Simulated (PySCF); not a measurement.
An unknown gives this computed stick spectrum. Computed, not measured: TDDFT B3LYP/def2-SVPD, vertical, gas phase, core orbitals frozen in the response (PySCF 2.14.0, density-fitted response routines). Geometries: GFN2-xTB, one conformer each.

| state | λ (nm) | f |
| --- | --- | --- |
| S1 | 151.1 | 0.0004 |
| S2 | 147.5 | 0.0045 |
| S3 | 142.6 | 0.018 |
| S4 | 141.7 | 0.010 |
| S5 | 139.8 | 0.011 |
| S6 | 138.8 | 0.0020 |
| S7 | 137.8 | 0.0015 |
| S8 | 137.2 | 0.0091 |

Triplets computed (Tamm–Dancoff): 7.94, 8.24, 8.42 eV.

Orbital energies (eV): HOMO-3 -9.62, HOMO-2 -9.28, HOMO-1 -9.25, HOMO -8.78, LUMO 0.38, LUMO+1 0.70, LUMO+2 1.14.

Question: Which structure fits?
A. `C=C(C)/P=C/C`
B. `C/C=P/CC(F)(F)F`
C. `C1CC[C@H]([C@@H]1F)F`

Answer: C. Its S1, at 8.21 eV, is the highest among the candidates; the nearest of the others has S1 at 4.84 eV. S1 is HOMO→LUMO (72%), HOMO→LUMO+1 (24%). Löwdin shares by element: HOMO fluorine 41%, carbon 33% or more (atoms not listed hold the other 26%); LUMO carbon 37% or more, hydrogen 11% or more (atoms not listed hold the other 52%). At the same level the other candidates give, for their lowest levels:
- `C/C=P/CC(F)(F)F`: 256 nm (f 0.008); 231 nm (f 0.230); 198 nm (f 0.001); 188 nm (f 0.000); 182 nm (f 0.012); T1 2.85 eV; HOMO -7.18, LUMO -1.90 eV
- `C=C(C)/P=C/C`: 277 nm (f 0.006); 257 nm (f 0.383); 220 nm (f 0.004); 209 nm (f 0.003); 197 nm (f 0.001); T1 2.65 eV; HOMO -6.41, LUMO -1.62 eV

Without π bonds the low states are Rydberg-like; a valence basis with one diffuse set may place them up to an eV too high.

Time and hardware: 3 timed runs behind this (TDDFT B3LYP/def2-SVPD; inputs of 14 to 15 atoms) took 40 to 93 s of wall time each, on one thread of Arm Neoverse N1 (where recorded). Some hosts were shared with other jobs, which can slow a run.
